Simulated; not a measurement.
# Interaction energy ladder

The pair of Cl⁻ (SMILES [Cl-], atom 1) and CH2F2 (SMILES FCF, atoms 2–6), both closed shells, in one local arrangement (a lower one may exist), relaxed at PBE0-D4/def2-TZVPD:

Cl1  (0.172, 0.066, -2.881)
F2  (-1.118, -0.547, 1.112)
C3  (-0.034, 0.024, 0.502)
F4  (1.062, -0.319, 1.246)
H5  (0.067, -0.334, -0.530)
H6  (-0.150, 1.109, 0.551)
(Å)

Computed with an electronic-structure code (basis: def2-TZVPPD, with def2-QZVPPD for the basis limit); correlated methods freeze the cores. B3LYP uses VWN-RPA correlation. Extrapolation: Hartree–Fock as exp(−7.88 √X), correlation as X^−2.97. Interaction energies count from these two fragments, frozen as in the pair, with the counterpoise correction; negative means bound.

Q: What is the interaction energy by CCSD(T) at an estimated basis limit (MP2 extrapolated from triple and quadruple zeta, plus CCSD(T) − MP2 in triple zeta)? (Judge from chemistry; the value comes from the calculation.)

A: The calculation gives: -52.1 kJ/mol. Hartree–Fock alone gives -44.1 kJ/mol at the basis limit. It counts from the two fragments frozen as in the pair.

The same quantity by other methods in triple zeta, and each one's difference from that estimate:
| method | E_int (kJ/mol) | difference |
| --- | --- | --- |
| PBE-D4 | -51.7 | 0.3 |
| revPBE-D4 | -49.9 | 2.2 |
| BLYP-D4 | -49.6 | 2.5 |
| r2SCAN-D4 | -50.3 | 1.8 |
| B97M-V | -49.1 | 3.0 |
| PBE0-D4 | -53.0 | -0.9 |
| B3LYP-D4 | -51.9 | 0.2 |
| HSE06-D4 | -52.9 | -0.8 |
| wB97X-V | -51.2 | 0.9 |
| wB97M-V | -51.0 | 1.0 |
| B2PLYP | -48.3 | 3.8 |
| HF | -44.0 | 8.1 |
| MP2 | -49.4 | 2.7 |
| CCSD | -48.5 | 3.6 |
| CCSD(T) | -49.1 | 2.9 |
Differences are method less estimate.

Q: Which atoms make the shortest contact between the fragments?

A: Cl1 and H5, 2.39 Å apart.

Energy to bend the free fragments (PBE0-D4 minima) into their shapes in the pair, CCSD(T)/def2-TZVPPD: CH2F2 1.6 kJ/mol. This must be added to the interaction energy to get the binding energy from relaxed fragments.

Basis-set superposition shift (counterpoise-corrected less uncorrected): CCSD(T) 3.6; MP2 3.3; HF 0.2; PBE0-D4 0.4; wB97M-V 0.3 kJ/mol.

The T1 diagnostic stays at or below 0.013.

For scale, one of the runs: CCSD(T)/def2-TZVPPD, 202 basis functions, launched by `dft run in.yaml --threads 4 --pin off --events-out ev --progress --plain --max-ram 9574MiB`. The run took 59 s on 4 CPU threads of an Arm Neoverse V1 (shared host), with 2.7 GiB of host memory at its peak.
